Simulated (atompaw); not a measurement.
# Mn (Z = 25) PAW (atompaw): all-electron and pseudo phase curves

- Element: Mn (Z = 25)
- Generator: atompaw 4.2.0.5
- Type: PAW
- Functional: PBE
- Relativity: non-relativistic
- Frozen core: [Ne] 3s2
- Valence charge: 13
- Reference configuration: 3p6 3d5 4s0 4p0 (charge +2)
- Partial waves: 4s (bound, empty): rc 1.90 bohr; 4s channel at -0.95 Ry: rc 1.90 bohr; 3p (bound): rc 1.30 bohr; 4p (bound, empty): rc 1.90 bohr; 3d (bound): rc 1.90 bohr; 3d channel at 0.15 Ry: rc 1.90 bohr
- Local potential: vpsmatchnc scheme with l = 3 at 0 Ry, radius 1.60 bohr
- Core correction: smooth core density matched at 1.00 bohr
- Augmentation charge: sinc compensation charge, radius 1.60 bohr; PAW radius 1.90 bohr; waves and projectors: custom polynom2 7 10 vanderbiltortho

The phase is arctan(r·u′/u) with u = r·R(r), unwrapped; energies in Ry, scanned from -7 to 5 Ry. A pole is an energy at which the radial function vanishes at the test radius. The pseudo phase is shifted by a multiple of π to meet the all-electron one at the reference energy, and phase errors are pseudo minus all-electron; the curves can meet again beyond the range given. Levels narrower than the energy grid can be missing from the lists of poles.

| channel | radius (bohr) | reference energy (Ry) | poles, all-electron | poles, pseudo | unbroken range about the reference energy with phases within 0.05 rad | phase error 1 Ry above the reference energy (rad) |
| --- | --- | --- | --- | --- | --- | --- |
| s | 1.90 | -1.41 | 4.94 | 4.80 | the whole range | -0.000 |
| p | 1.90 | -1.02 | -5.06 | -5.06, 3.17 | below 0.2 | -0.023 |
| d | 1.90 | -1.80 | -1.25 | -1.25 | below 2.6 | +0.000 |

Note: ghost state, extra bound levels that the all-electron valence spectrum of the same l lacks: s at -109.1 eV. A true bound ghost makes a file unfit for plane-wave use.

Phases in the s channel:

```tsv
E (Ry)	all-electron	pseudo
-7.00	1.437	1.396
-6.52	1.382	1.368
-6.04	1.352	1.345
-5.56	1.327	1.323
-5.08	1.302	1.300
-4.60	1.276	1.275
-4.12	1.245	1.244
-3.64	1.207	1.207
-3.16	1.159	1.159
-2.68	1.094	1.093
-2.20	1.000	1.000
-1.72	0.856	0.856
-1.24	0.617	0.617
-0.76	0.217	0.217
-0.28	-0.318	-0.318
0.20	-0.764	-0.764
0.68	-1.037	-1.037
1.16	-1.200	-1.200
1.64	-1.304	-1.305
2.12	-1.375	-1.377
2.60	-1.428	-1.430
3.08	-1.468	-1.471
3.56	-1.501	-1.504
4.04	-1.529	-1.532
4.52	-1.552	-1.557
5.00	-1.573	-1.580
```

The atompaw run behind this took 0.67 s on one thread of Intel Xeon Platinum 8375C. The command was `atompaw < Mn.input > Mn.log`. The machine was shared with other jobs, which can slow a run.
